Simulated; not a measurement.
Values are calculated unless marked as measured or tabulated.
Initial-state core-level shifts of the bohrium ion Bh3+ when its valence configuration changes from [Rn] 5f14 6d4. Level of theory: scalar-relativistic Kohn-Sham, r2SCAN, spin-unpolarised, spherical densities, finite nucleus; meta-GGA in the generalised Kohn-Sham scheme; Fermi nuclear charge, rms radius 5.97 fm (estimated from 0.836 A^(1/3) + 0.57 fm) (a radial shooting solver on a logarithmic mesh with Libxc functionals). Shifts are changes of the shell-averaged eigenvalues in eV (positive: less bound); the change of the density at the nucleus, which sets a Mossbauer isomer shift, is in e/bohr^3, on a base of 2.566e+07.

\begin{tabular}{lrrrrr}
valence & 1s & 2p & 4d & 6p & density at nucleus \\ \hline
5f14 6d2 7s2 & -4.724 & -4.957 & -4.836 & -4.083 & +2804 \\
5f14 6d3 7p1 & -4.331 & -4.413 & -4.360 & -3.899 & +53 \\
5f14 6d3 7s1 & -2.343 & -2.457 & -2.400 & -2.048 & +1367 \\
5f13.5 6d4.5 & -3.868 & -4.060 & -4.252 & -1.633 & +211 \\
5f14 6d3.5 7p0.5 & -2.170 & -2.210 & -2.186 & -1.965 & +22 \\
5f13.5 6d4 7p0.5 & -6.062 & -6.295 & -6.462 & -3.614 & +234 \\
5f13.5 6d4 7s0.5 & -5.059 & -5.309 & -5.472 & -2.673 & +901 \\
5f13 6d5 & -7.773 & -8.163 & -8.548 & -3.240 & +427 \\
5f12.5 6d4 7s0.5 7p1 & -17.451 & -18.199 & -18.681 & -9.885 & +1459 \\
\end{tabular}

Cost: 10 timed runs behind this took 0.21 to 0.23 s of wall time each (median 0.22 s), on one thread of Arm Neoverse N1. The hosts were shared with other jobs, which can slow a run.
